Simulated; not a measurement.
Es IV, configuration [Rn] 5f10 (the NIST ground configuration).

Method: Dirac Kohn-Sham, LDA (Slater exchange, Perdew-Wang correlation), spin-unpolarised, spherical densities, point nucleus; open shells fill j = l - 1/2 first; computed with a radial shooting solver on a logarithmic mesh with Libxc functionals.

Energy parts (hartree):
part                       energy
total                 -33988.8443
kinetic                43728.5060
electron-nucleus      -89621.4447
Hartree                12436.9956
exchange-correlation    -532.9011

Orbitals (lengths in bohr, moments of r in powers of bohr; <r^-3> diverges for s and p1/2; r(90%) holds 90 % of the orbital's charge):
orbital  occ.  eigenvalue (hartree)      <r^2>  <r^-3>  r(90%)      <r>
1s1/2       2             -5104.525  0.0002106       -  0.0228  0.01217
2s1/2       2             -981.7709   0.003066       -  0.0800  0.05023
2p1/2       2             -948.6035   0.002077       -  0.0689  0.04025
2p3/2       4             -744.5763   0.003235   46250  0.0838  0.05149
3s1/2       2             -254.2390    0.01993       -   0.195   0.1314
3p1/2       2             -239.2272    0.01777       -   0.187   0.1229
3p3/2       4             -191.3121    0.02381   11850   0.214   0.1430
3d3/2       4             -168.3629    0.01769    2126   0.191   0.1228
3d5/2       6             -159.0956    0.01927    1562   0.198   0.1285
4s1/2       2             -68.19926    0.09105       -   0.407   0.2837
4p1/2       2             -61.31188    0.09001       -   0.408   0.2809
4p3/2       4             -48.35394     0.1160    3255   0.461   0.3196
4d3/2       4             -37.65648     0.1132   557.4   0.464   0.3134
4d5/2       6             -35.34724     0.1211   397.1   0.479   0.3245
4f5/2       6             -21.23737     0.1101   102.5   0.473   0.3077
4f7/2       8             -20.59997     0.1138   94.93   0.480   0.3130
5s1/2       2             -16.45448     0.3731       -   0.814   0.5775
5p1/2       2             -13.63495     0.3987       -   0.847   0.5956
5p3/2       4             -10.28615     0.5149   836.0   0.962   0.6771
5d3/2       4              -6.20709     0.6247   122.4    1.08   0.7416
5d5/2       6              -5.71083     0.6726   85.46    1.12   0.7695
6s1/2       2              -3.19382      1.785       -    1.80    1.264
6p1/2       2              -2.34651      2.198       -    2.01    1.399
6p3/2       4              -1.80123      3.034   128.2    2.37    1.644
5f5/2       6              -1.27492      1.413   11.86    1.72    1.081
5f7/2       4              -1.20490      1.503   10.64    1.77    1.113

The highest occupied level is 5f7/2 at -32.787 eV. The density falls to 0.001 e/bohr^3 at r = 3.35 bohr.

Run time: the calculation behind this took 0.37 s on one thread (processor not recorded).
